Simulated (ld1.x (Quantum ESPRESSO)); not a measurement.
## Building the TM potential for Lu (PBE, scalar-relativistic).

```
Element                 : lutetium (Lu)
Generator               : ld1.x (Quantum ESPRESSO) 7.5
Type                    : norm-conserving Troullier–Martins (Kleinman–Bylander form)
Functional              : PBE
Relativity              : scalar-relativistic
Frozen core             : [Kr] 4d10
Valence charge          : 25
Reference configuration : 4f14 5s2 5p6 5d1 6s1 6p0 (charge +1)
Partial waves           : 5s (bound): rc 1.30 bohr; 5p (bound): rc 2.30 bohr; 4f (bound): rc 0.60 bohr; 5d (bound): rc 2.60 bohr
Local potential         : the d channel
Core correction         : none
```

Occupied shells without a wave of their own: 6s. They enter only through the test configuration that unscreens the potential.

All-electron outer shells of the reference configuration (PBE, scalar-relativistic, ld1.x):

```csv
shell,level (eV),outermost node (bohr),outermost maximum (bohr)
4p,-364.89,0.25,0.47
4d,-198.62,0.23,0.48
5s,-67.77,0.57,1.04
5p,-38.38,0.61,1.19
4f,-16.33,–,0.47
6s,-10.21,1.41,2.93
5d,-7.87,0.68,1.80
6p,-6.02,1.71,3.81
```

Q: Is a potential produced?

A: No. ld1.x (Quantum ESPRESSO) 7.5 stopped with "run_pseudo: Errors in PS-KS equation": the pseudo-atom solver did not find the valence states with the expected number of nodes, which is the usual sign of a ghost state. Before that it printed "Warning: n=2, l=0 expected 1 nodes, found 2".

Cost: the run behind this lasted 1.4 s of wall time on one thread (processor not recorded).
